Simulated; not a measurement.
Cost and result for the atomization energy of CH₆AlClOSi, SMILES `[SiH3]O[CH2][AlH][Cl]` (11 atoms, 10 bonds).

```xyz
11

Si   -0.856   -1.131   -0.728
O    -1.322    0.397   -0.419
C    -0.514    1.061    0.588
Al    1.395    0.606    0.219
Cl    2.556   -0.211    1.783
H    -1.241   -2.126    0.302
H     0.678   -1.085   -0.666
H    -1.267   -1.548   -2.085
H    -0.710    2.133    0.488
H    -0.859    0.768    1.586
H     2.140    1.135   -1.068
```

Total charge 0; spin multiplicity 1. The structure was optimised at the PBE0-D4/def2-TZVP level. It is one conformer, not always the lowest. Program: an electronic-structure code. All runs use 4 threads of an Arm Neoverse V2 on a shared host. Times are those of one run each, without the atoms' runs, and a repeat can differ threefold. Electronic energies, without spin–orbit coupling; frozen cores. CCSD(T)/CBS adds CCSD(T) − MP2 in def2-TZVPP to the MP2 limit, and its time is that of the two runs behind it. T1 = 0.011. B3LYP takes the VWN-RPA correlation (the form of Gaussian; ORCA's B3LYP/G).

CCSD(T)/CBS is a level of theory with its own doubt, some kJ/mol a heavy atom from the limit and from the frozen cores, so smaller differences don't rank the functionals.

| level | functions | wall time | atomization (kcal/mol) | difference from CCSD(T)/CBS | per bond |
| --- | --- | --- | --- | --- | --- |
| PBE-D4/def2-TZVPP (with forces) | 272 | 2.5 s | 877.4 | -0.3 | 0.0 |
| PBE0-D4/def2-TZVPP | 272 | 3.3 s | 867.5 | -10.2 | -1.0 |
| B3LYP-D4/def2-TZVPP (with forces) | 272 | 4.9 s | 870.5 | -7.2 | -0.7 |
| r2SCAN-D4/def2-TZVPP (with forces) | 272 | 4.9 s | 878.1 | 0.4 | 0.0 |
| B2PLYP/def2-TZVPP | 272 | 5.5 s | 862.0 | -15.7 | -1.6 |
| ωB97X-V/def2-TZVPP | 272 | 8.5 s | 880.0 | 2.3 | 0.2 |
| ωB97M-V/def2-TZVPP (with forces) | 272 | 12 s | 878.4 | 0.7 | 0.1 |
| MP2/def2-QZVPP | 504 | 20 s | 879.8 | 2.1 | 0.2 |
| CCSD(T)/def2-TZVPP | 272 | 2.3 min | 853.2 | -24.5 | -2.5 |
| CCSD(T)/CBS(def2) | – | 2.7 min | 877.7 | 0.0 | 0.0 |

In def2-TZVPP, CCSD(T) changes the Hartree–Fock value by +204.2 kcal/mol (the triples alone add +11.7 kcal/mol) and MP2 changes it by +216.1 kcal/mol; breaking electron pairs costs correlation energy, which Hartree–Fock lacks. The D4 term adds +10.2 kcal/mol with B3LYP and +5.4 kcal/mol with PBE0; it sums over pairs of atoms, weighted by their polarisabilities, and B3LYP, whose exchange is more repulsive, gets the larger term. From PBE to PBE0 (25 % exact exchange), in def2-TZVPP and without D4, the atomization energy moves by −9.0 kcal/mol: exact exchange takes away binding that semilocal exchange gives to molecules.
